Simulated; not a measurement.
Reactions of BCl₂F, SMILES `FB(Cl)Cl`.

Isolated molecules relaxed with PBE0-D4/def2-TZVP; ΔE leaves out vibrations. CBS: MP2 limit from def2 TZ/QZ plus the TZ coupled-cluster correction, frozen cores. Small cases extrapolate CCSD(T) itself. Elements past krypton have def2 core potentials. For Br, Se, W outer-core shells are correlated without core-valence functions, which leaves a few kJ/mol of doubt a bond. Scalar relativity is left out up to krypton. One conformer a species, not always the lowest.

Task: Order these by ΔE at CCSD(T)/CBS, lowest first. (An estimate is asked.)
A. `FB(Cl)Cl` + `N=C=O` → `O=C=NB(F)Cl` + HCl
B. `FB(Cl)Cl` + CH₃OH → `COB(Cl)Cl` + H–F
C. `FB(Cl)Cl` + H₂ → `ClBCl` + H–F
D. `FB(Cl)Cl` + H₂Se → `FB(Cl)[SeH]` + HCl
E. `FB(Cl)Cl` + `C[N]=[W](=[O])([F])[O]C` → `COB(F)Cl` + `C[N]=[W](=[O])([F])[Cl]`
F. `FB(Cl)Cl` + `O[SiH2]C[SiH](O)Cl` → `O[SiH2]B(F)Cl` + `O[SiH](Cl)CCl`
G. `FB(Cl)Cl` + HBr → `ClB(Cl)Br` + H–F
H. `FB(Cl)Cl` + `CCO` → `CCOB(F)Cl` + HCl

Result: E (-19.3 kcal/mol), H (-15.8 kcal/mol), A (-5.5 kcal/mol), B (-2.2 kcal/mol), D (+3.8 kcal/mol), G (+14.5 kcal/mol), C (+25.7 kcal/mol), F (+48.1 kcal/mol).

Largest T1 diagnostic: 0.020, for `C[N]=[W](=[O])([F])[Cl]`.

Extrapolated directly: `FB(Cl)Cl` + H₂ → `ClBCl` + H–F.

Wall times of runs on species here: PBE0-D4/def2-TZVP vibrational analysis (19 runs), 0.15 s to 3.2 min each. They ran on 2 to 4 threads of various AMD EPYC and Arm Neoverse processors (where recorded), plus one NVIDIA H100 GPU for 2 of the runs. Some shared hosts and GPUs; development build.
